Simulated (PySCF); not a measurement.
This PySCF input asks for the NMR shieldings of `N#C[SiH2][C@@H]1C[Si@@H]1[Se][SiH3]`, C$_{3}$H$_{9}$NSeSi$_{3}$; the geometry comes from GFN2-xTB.

```python
import basis_set_exchange as bse
import numpy as np
from pyscf import gto, dft
from pyscf.prop import nmr

atoms = """
N    -1.315053    2.515301    2.003389
C    -1.513442    1.499068    1.512369
Si   -1.815935   -0.161079    0.704130
C    -1.061954   -0.008759   -1.012543
C    -0.869502   -1.299432   -1.840766
Si    0.739265   -0.404447   -1.467752
Se    2.109943   -1.315608    0.100259
Si    2.572268    0.522270    1.391417
H    -1.137086   -1.160354    1.532114
H    -3.268456   -0.359722    0.685726
H    -1.491801    0.800949   -1.594624
H    -1.287932   -1.286675   -2.837024
H    -1.092379   -2.226173   -1.329817
H     1.410697    0.383454   -2.488426
H     1.317647    1.006658    1.948266
H     3.496078    0.001199    2.387526
H     3.200644    1.505380    0.514381
"""
names = dict.fromkeys(["N", "C", "Si", "Se", "H"], "pcSseg-1")
basis = {el: gto.basis.parse(bse.get_basis(n, elements=[el], fmt="nwchem")) for el, n in names.items()}
mol = gto.M(atom=atoms, basis=basis, charge=0, verbose=0)
mf = dft.RKS(mol, xc="PBE0")
mf.grids.level = 2
mf.grids.alignment = dft.numint.BLKSIZE   # the property module wants whole blocks of grid points
mf.conv_tol = 1e-9
mf.kernel()

calc = nmr.RKS(mf)   # GIAO
C = mf.mo_coeff
Co = C[:, mf.mo_occ > 0]
resp = mf.gen_response(singlet=True, hermi=2)
def vind(x):   # induced exchange potential for any number of trial vectors
    d = np.einsum("pi,xij,qj->xpq", C, 2 * x.reshape(-1, C.shape[1], Co.shape[1]), Co, optimize=True)
    return np.einsum("xpq,pi,qj->xij", resp(d - d.transpose(0, 2, 1)), C, Co, optimize=True).ravel()
mo1, _ = nmr.rhf.solve_mo1(calc, with_cphf=vind)
sigma = calc.kernel(mo1)
for i, s in enumerate(sigma):   # ppm
    print("%2d %-2s %9.2f" % (i, mol.atom_pure_symbol(i), np.trace(s) / 3))
```

Task: What are the results?

Result: 
```
 0 N     -94.79
 1 C      59.88
 2 Si    420.06
 3 C     188.96
 4 C     182.12
 5 Si    443.71
 6 Se   2373.31
 7 Si    408.69
 8 H      27.25
 9 H      27.03
10 H      31.28
11 H      30.54
12 H      30.98
13 H      27.35
14 H      26.37
15 H      26.93
16 H      26.80
```

These numbers come from an equivalent density-fitted implementation of the same equations, which agrees with the script to about 0.01 ppm for H and up to a few tenths of a ppm for heavy atoms, so last digits may differ.

Relativistic effects, spin–orbit coupling among them, are left out; they matter for Se and for the light atoms bonded to it.

Size and cost of the density-fitted run: 226 basis functions, 95 s wall time on 1 thread of an Arm Neoverse N1, shared host; peak memory 0.96 GiB.
